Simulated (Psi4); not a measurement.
BiI₃, triplet, at a GFN2-xTB geometry (such geometries of metal compounds can be far from the true shape) (a higher spin typed on purpose: for a closed-shell molecule this is an excited state) (core potentials on Bi, I).

Psi4 was given this input:
```
memory 2 GB

molecule mol {
0 3
Bi   -0.192219   -0.153333   -0.010290
I     0.910374   -2.891857    0.047997
I     2.001727    1.596777    0.107158
I    -2.611079    1.535206   -0.139040
}

set {
  basis def2-svp
  reference uhf
}

energy('scf')
print_variables()
```

Task: What does this run give for the nuclear repulsion energy, number of basis functions, total energy, dipole moment?

Result: 
```json
{
 "nuclear_repulsion_energy": "516.0408 Eh",
 "number_of_basis_functions": "104",
 "total_energy": "-1103.5924 Eh",
 "dipole_moment": "1.27 D"
}
```

These values belong to the state on which the SCF converged, which isn't shown to be the lowest.

Task: Roughly what does it cost on one core?

Result: around 15 core-seconds (rough).
